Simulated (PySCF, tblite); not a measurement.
Isomers of C6H8ClFO2, one GFN2-xTB conformer each. Single-point energies are computed at PBE0/pcSseg-1 (PySCF, gas phase, no added dispersion term), electronic only.

| SMILES | GFN2-xTB relative energy (kJ/mol) |
| --- | --- |
| CO[C@]1(C(=O)Cl)C[C@H](F)C1 | 0.0 |
| CO[C@@]1(C(=O)Cl)C[C@@]1(C)F | 28.9 |
| CO[C@@]1(C)C[C@@]1(F)C(=O)Cl | 29.4 |
| C=C[C@@](F)(COC)C(=O)Cl | 90.8 |

Conformers: `[CH3:1][O:2][C@:3]1([C:4](=[O:5])[Cl:6])[CH2:7][C@H:8]([F:9])[CH2:10]1` with C1–O2–C3–C4 67°, O2–C3–C4–O5 -146°, O2–C3–C7–C8 -127°, C3–C7–C8–F9 129°, C7–C8–C10–C3 -12°, O2–C3–C10–C8 132°; `[CH3:1][O:2][C@@:3]1([C:4](=[O:5])[Cl:6])[CH2:7][C@@:8]1([CH3:9])[F:10]` with C1–O2–C3–C4 -81°, O2–C3–C4–O5 170°; `[CH3:1][O:2][C@@:3]1([CH3:4])[CH2:5][C@@:6]1([F:7])[C:8](=[O:9])[Cl:10]` with C1–O2–C3–C4 62°, C5–C6–C8–O9 21°; `[CH2:1]=[CH:2][C@@:3]([F:4])([CH2:5][O:6][CH3:7])[C:8](=[O:9])[Cl:10]` with C1–C2–C3–F4 -2°, C2–C3–C5–O6 168°, C3–C5–O6–C7 179°, C2–C3–C8–O9 -58°.

Question: What does PBE0/pcSseg-1 give for the same structures?

Answer: 
```
                      SMILES  PBE0/pcSseg-1 E (Eh)  PBE0/pcSseg-1 (kJ/mol)  GFN2-xTB (kJ/mol)  point group
 CO[C@]1(C(=O)Cl)C[C@H](F)C1            -943.16019                     0.0                0.0           C1
CO[C@@]1(C(=O)Cl)C[C@@]1(C)F            -943.15273                    19.6               28.9           C1
CO[C@@]1(C)C[C@@]1(F)C(=O)Cl            -943.15167                    22.4               29.4           C1
     C=C[C@@](F)(COC)C(=O)Cl            -943.14764                    33.0               90.8           C1
```

Both levels put the same isomer lowest; measured from each level's own lowest isomer, the values differ by up to 57.8 kJ/mol (C=C[C@@](F)(COC)C(=O)Cl: 90.8 against 33.0). As drawn, the lowest has a four-membered ring, which the highest lacks; the highest has a C=C bond outside aromatic rings, which the lowest lacks. Neighbours about 10 kJ/mol apart or less (CO[C@@]1(C(=O)Cl)C[C@@]1(C)F and CO[C@@]1(C)C[C@@]1(F)C(=O)Cl) can change places with a better method, another conformer or zero-point energy.

Question: Which frontier levels, dipoles and rotational constants go with these structures?

Answer: 
```csv
SMILES,"HOMO (eV, PBE0/pcSseg-1)",LUMO (eV),dipole (D),"A, B, C (MHz)"
CO[C@]1(C(=O)Cl)C[C@H](F)C1,-7.98,-1.41,1.59,"1815, 793.7, 684.6"
CO[C@@]1(C(=O)Cl)C[C@@]1(C)F,-7.97,-1.35,2.27,"1552, 979.0, 742.5"
CO[C@@]1(C)C[C@@]1(F)C(=O)Cl,-7.69,-1.24,3.28,"1648, 923.5, 781.6"
C=C[C@@](F)(COC)C(=O)Cl,-7.97,-1.23,3.50,"1215, 1003, 729.3"
```

Question: What happens when harmonic zero-point energies from GFN2-xTB frequencies are added?

Answer: 
```csv
SMILES,ZPE (kJ/mol),electronic (kJ/mol),with ZPE (kJ/mol)
CO[C@]1(C(=O)Cl)C[C@H](F)C1,345.9,0.0,0.0
CO[C@@]1(C(=O)Cl)C[C@@]1(C)F,341.5,19.6,15.2
CO[C@@]1(C)C[C@@]1(F)C(=O)Cl,341.6,22.4,18.1
C=C[C@@](F)(COC)C(=O)Cl,338.3,33.0,25.4
```

The zero-point energies span 7.6 kJ/mol. The order is unchanged.

Wall times with 18 atoms in the input, where recorded: PBE0/pcSseg-1 NMR shielding in PySCF (4 runs), 41 s to 3.4 min each. They ran on one thread of Arm Neoverse V1 (where recorded). Each time covers all that its run computed. Some hosts were shared, so the times are rough.
